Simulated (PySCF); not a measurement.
# Finite-field polarisability of F²⁺ (fluorine, charge +2)

[He] 2s2 2p3, high-spin 4S determinant. Calculation: PySCF 2.14, in dyall-av3z (15s9p3d2f, 71 functions); no relativity, point nucleus. Frozen: 1s2. Energy changes in a uniform field (μhartree):

```tsv
axis	F (au)	HF	MP2	CCSD	CCSD(T)
x	0.013	-107.600	-103.042	-103.055	-103.055
x	0.026	-430.391	-412.178	-412.228	-412.229
```

**Question.** Derive α along x at CCSD(T) from the two fields.

**Answer.** With ΔE = −αF²/2 − γF⁴/24, α = −(16 ΔE(F) − ΔE(2F))/(6F²) = 1.220 bohr³.

**Question.** And the mean polarisability at each level?

**Answer.** HF 1.273, MP2 1.219, CCSD 1.220, CCSD(T) 1.220 bohr³.
